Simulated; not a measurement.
Frontier orbitals of `CBOC=O`.

Charge 0, multiplicity 1. The geometry is a stationary point of PBE0-D4/def2-TZVP. It is one conformer, not always the lowest. Basis def2-TZVPP.

Orbital energies of one run (eV). Highest occupied ones, from the top: -7.23, -8.01, -8.95, -9.62, -10.03, -10.38, -11.29, -12.02, -12.70, -13.83, -17.18, -18.65, -27.30, -29.39. Empty: -1.87, -0.50, 1.33, 2.25, 2.45, 2.93.

Q: Which functional gave them?
A. B3LYP
B. r2SCAN
C. BHLYP
D. PBE0

A: B. HOMO energies: r2SCAN -7.23, B3LYP -8.32, BHLYP -10.19, PBE0 -8.57 eV.

B3LYP here is the variant with VWN-RPA as its local correlation; programs differ in this.

Wall time of a run on this molecule: PBE0-D4/def2-TZVP vibrational analysis, 1.9 min. It ran on 2 threads of Intel Xeon Platinum 8488C. Shared host; development build.
